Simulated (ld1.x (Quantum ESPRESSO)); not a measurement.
# Ir (Z = 77): TM semilocal pseudisation with PBEsol, scalar-relativistic reference atom.

```json
{
 "Element": "iridium (Ir)",
 "Generator": "ld1.x (Quantum ESPRESSO) 7.5",
 "Type": "norm-conserving Troullier–Martins (semilocal form)",
 "Functional": "PBEsol",
 "Relativity": "scalar-relativistic",
 "Frozen core": "[Kr] 4d10 4f14",
 "Valence charge": "17",
 "Reference configuration": "5s2 5p6 5d7 6s2 6p0",
 "Partial waves": "5s (bound): rc 1.00 bohr; 5d (bound): rc 2.15 bohr; 5p (bound): rc 1.55 bohr",
 "Local potential": "the p channel",
 "Core correction": "Bessel-smoothed model core inside 0.65 bohr"
}
```

Occupied shells without a wave of their own: 6s. They enter only through the test configuration that unscreens the potential, and ld1.x also counts them in the model core charge.

Results:

* Cutoffs needed: 140 Ry and 230 Ry (the cutoffs (Ry, on a coarse ladder) from which the occupation-weighted sum of valence levels, in a spherical-Bessel basis at the reference potential, stays within 10 and 1 mRy of its value at 400 Ry)
* Ghost test: no extra level below or beside the all-electron valence levels (s, d, p tested); the semilocal form is local in each channel, so this says nothing of the separable form that plane-wave codes build from it (spherical-Bessel basis up to 400 Ry, 20 bohr box)
* Largest excitation error: -1807 meV (all-electron minus pseudo) for 5s2 5p6 5d5 6s0 6p0, out of 7 test configurations

ld1.x takes every shell without a wave as core, so the model core holds the 6s electrons as well and exchange and correlation see them twice. This cancels in the reference configuration, but the file is broken for other ones, and its errors say nothing about a proper core correction.

Generation and tests took about 2.2 s on one core of a shared server CPU.
